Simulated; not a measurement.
CaCl (SMILES [Cl][Ca+]), charge +1, singlet, at a GFN2-xTB geometry (such geometries of metal compounds can be far from the true shape).

Input for the program:
Input:
```yaml
crystal:
  periodic: [false, false, false]
  atoms:
    - {symbol: Ca, position_ang: [-0.00000000, -0.00000000, -1.06248471]}
    - {symbol: Cl, position_ang: [0.00000000, 0.00000000, 1.24998201]}
basis:
  gaussian:
    orbitals: STO-3G
hamiltonian:
  xc: pbe
total_charge: 1
```

### Question
What does this run give for the number of basis functions, total energy?

### Answer

```
Item                              Result
-------------------------  -------------
number of basis functions             22
total energy               -1125.2922 Eh
```
